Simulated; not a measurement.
Reactions of C$_{6}$H$_{4}$Ge, SMILES `C#[C][GeH]([C]#C)[C]#C`.

Isolated molecules relaxed with PBE0-D4/def2-TZVP; ΔE leaves out vibrations. CCSD(T)/CBS adds triple-zeta CCSD(T) − MP2 to the extrapolated MP2 energy (def2 sets, frozen cores). This one scheme is used for every species, atoms too. For atomizations the MP2-based limit and the directly extrapolated one differ by several kJ/mol either way, and by 10 to 25 for some Ge, Se and Sn compounds, so smaller differences from it don't rank the levels. Functionals use def2-TZVPP. B3LYP here is the variant with VWN-RPA as its local correlation; programs differ in this. Open shells (•) are unrestricted, without spin–orbit coupling. Spin–orbit coupling would lower the free atoms: a little for C; clearly for Ge. Elements past krypton have def2 core potentials. For Ge, Sn outer-core shells are correlated without core-valence functions, so the limit isn't a true one: a few kJ/mol of doubt a bond, and 10 to 20 or more in all where bonds break to atoms. Scalar relativity is left out up to krypton. One conformer a species, not always the lowest.

```
                                                                                     reaction  ωB97M-V (kcal/mol)  B3LYP-D4 (kcal/mol)  r2SCAN-D4 (kcal/mol)  CCSD(T)/CBS(def2) (kcal/mol)
`C#[C][GeH]([C]#C)[C]#C` + `C#C[Si](F)(F)Cl` → `C#[C][Ge]([C]#C)([C]#C)[C]#C` + `F[SiH](F)Cl`                 6.1                  6.3                   7.2                           5.5
                                                 `C#[C][GeH]([C]#C)[C]#C` → 6 C• + Ge• + 4 H•              1176.3               1172.5                1178.6                        1177.5
                         `C#[C][GeH]([C]#C)[C]#C` + `C#CNC` → `C#[C][GeH2][C]#C` + `C#CCNC#C`                 8.4                  8.1                   7.9                           9.4
                       `C#[C][GeH]([C]#C)[C]#C` + `C=CSC` → `C#[C][GeH2][C]#C` + `C#CC(=C)SC`                 5.0                  3.1                   2.8                           5.4
                 `C#[C][GeH]([C]#C)[C]#C` + `C=CC(=O)O` → `C#COC(=O)C=C` + `C#[C][GeH2][C]#C`                30.7                 28.6                  28.8                          32.9
                              `C#[C][GeH]([C]#C)[C]#C` + CH₃OH → `C#COC` + `C#[C][GeH2][C]#C`                20.9                 19.4                  19.2                          24.0
                                   `C#[C][GeH]([C]#C)[C]#C` + H₂ → `C#[C][GeH2][C]#C` + `C#C`                -2.0                 -1.7                  -1.2                          -1.0
              `C#[C][GeH]([C]#C)[C]#C` + `[NH2][SnH3]` → `C#C[NH][SnH3]` + `C#[C][GeH2][C]#C`                11.8                  9.8                   9.9                          14.2
```

Largest T1 diagnostic: 0.015, for `C#COC(=O)C=C`.

Wall times of runs on species here (2 to 13 atoms): PBE0-D4/def2-TZVPP single point (17 runs), 0.05 to 4.4 s each on 2 to 4 threads, plus one NVIDIA H100 GPU for one of the runs; r2SCAN-D4/def2-TZVPP single point (17 runs), 0.2 to 8 s each on 2 to 4 threads, plus one NVIDIA H100 GPU for one of the runs; PBE0-D4/def2-TZVP relaxation (17 runs), 0.15 to 62 s each on 2 to 4 threads, plus one NVIDIA H100 GPU for one of the runs; PBE0-D4/def2-TZVP vibrational analysis (14 runs), 0.15 s to 5.1 min each on 2 to 4 threads, plus one NVIDIA H100 GPU for one of the runs. They ran on various AMD EPYC, Arm Neoverse and Intel Xeon processors (where recorded). Some hosts and some GPUs were shared with other jobs. The program was a development build.
